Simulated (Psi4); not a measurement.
C$_{2}$H$_{10}$Al$_{2}$, singlet, geometry from GFN2-xTB (such geometries of metal compounds can be far from the true shape). Base run: Psi4 with M06-2X/STO-3G.

Geometry (Å):
```xyz
14

Al     1.2874    -0.0164     0.2283
Al    -1.2908     0.0153     0.2078
C      0.0230     1.6569    -0.3291
H      0.8954     2.2970    -0.1051
H     -0.8369     2.3183    -0.1188
H      0.0304     1.5463    -1.4328
H      1.6975    -0.0256     1.7231
H      2.4088    -0.0272    -0.8486
C     -0.0177    -1.6551    -0.3384
H     -0.8935    -2.2964    -0.1317
H      0.8388    -2.3177    -0.1180
H     -0.0075    -1.5385    -1.4414
H     -1.7247     0.0164     1.6960
H     -2.3950     0.0318    -0.8867
```
Charge 0, spin multiplicity 1.
All else is at Psi4's defaults (density fitting).
Base energy -560.28831 Eh.

The base run was repeated with changes; each row names its change, and settings that it needs were set with it.

| change | ΔE vs base (mEh) | SCF cycles | grid points | basis functions |
|---|---|---|---|---|
| base | 0.000 | 6 | 295626 | 38 |
| guess = sap | 0.000 | 7 | 295626 | 38 |
| dft_pruning_scheme = robust | 0.065 | 6 | 200770 | 38 |
| dft_radial_points = 50 | ___ | 6 | 199616 | 38 |
| df_basis_scf = cc-pvqz-jkfit | 1.248 | 6 | 295626 | 38 |
| level_shift = 0.3 | 0.000 | 6 | 295626 | 38 |
| d_convergence = 1e-10 | 0.000 | 10 | 295626 | 38 |
| e_convergence = 1e-8 | 0.000 | 7 | 295626 | 38 |
| dft_radial_points = 150 | 0.302 | 6 | 585656 | 38 |
| dft_radial_points = 35 | ___ | 7 | 140343 | 38 |
| cholesky_tolerance = 1e-3 (with scf_type cd) | ___ | 6 | 295626 | 38 |
| dft_radial_scheme = mura | 0.430 | 6 | 300682 | 38 |
| e_convergence = 1e-10 | 0.000 | 8 | 295626 | 38 |

Q: Fill in the missing entries.

A: 
- dft_radial_points = 50, ΔE vs base (mEh): -14.883
- dft_radial_points = 35, ΔE vs base (mEh): -49.607
- cholesky_tolerance = 1e-3 (with scf_type cd), ΔE vs base (mEh): 3.624
